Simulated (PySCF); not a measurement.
**SMILES [O+]#[C-]->[Pd](<-[PH3])(<-[PH3])<-[C-]#[O+], C2H6O2P2Pd: shieldings with and without spin–orbit coupling**

Geometry:
| atom | x (Å) | y (Å) | z (Å) |
| --- | --- | --- | --- |
| Pd1 | -0.610 | 0.003 | -0.420 |
| P2 | -0.466 | 0.013 | 1.979 |
| H3 | 0.231 | 1.030 | 2.693 |
| H4 | 0.107 | -1.068 | 2.708 |
| H5 | -1.650 | 0.089 | 2.766 |
| P6 | 1.703 | -0.037 | -1.057 |
| H7 | 2.536 | -1.163 | -0.802 |
| H8 | 2.642 | 0.926 | -0.588 |
| H9 | 2.061 | 0.085 | -2.429 |
| C10 | -1.377 | 1.700 | -1.019 |
| O11 | -1.824 | 2.681 | -1.396 |
| C12 | -1.426 | -1.671 | -1.015 |
| O13 | -1.896 | -2.639 | -1.399 |

[PySCF integrals, density fitting: GIAO shieldings; PBE0/pcSseg-1 (x2c-TZVPall-2c with s functions decontracted on Pd), gas phase, finite nuclei, structure from PBE0-D3(BJ)/def2-SVP]

Equivalent atoms are averaged.

Isotropic shieldings, scalar-relativistic X2C:
```json
{"atoms": "Pd1", "σ (ppm)": "554"}
{"atoms": "O11/O13", "σ (ppm)": "-86.1"}
{"atoms": "C10/C12", "σ (ppm)": "-23.0"}
{"atoms": "H3/H4/H5/H7/H8/H9", "σ (ppm)": "28.12"}
```

Question: Give the shieldings of the two-component calculation and the changes.

Answer: 
| atoms | place against the nearest atom past Zn | spin change | σ, full (ppm) |
| --- | --- | --- | --- |
| Pd1 | itself | +686 | 1240 |
| O11/O13 | 2 bonds away | +1.4 | -84.7 |
| C10/C12 | bonded | +4.2 | -18.8 |
| H3/H4/H5/H7/H8/H9 | 2 bonds away | +0.26 | 28.37 |

Spin change: spin–orbit X2C less spin-free X2C; at a heavy nucleus it also holds the spin-dependent field terms, which shield all compounds of the element alike (a few ppm at F already). Among H and C the largest spin change is at C10/C12 (bonded): shielded by 4.2 ppm, so its chemical shift falls against a spin-free estimate.

Question: How much does spin–orbit coupling lower the total energy, and what happens to the HOMO–LUMO gap?

Answer: With screened-nuclear spin–orbit coupling the energy falls by 13.0 eV, nearly all of it in the cores of the heavy atoms; the gap goes from 5.71 to 5.70 eV.

Of two timed runs behind this (inputs of 13 atoms), the shorter needed 96 s of wall time and the longer 7 min, on one thread of Intel Xeon Platinum 8488C. The hosts were shared, so the times are rough.
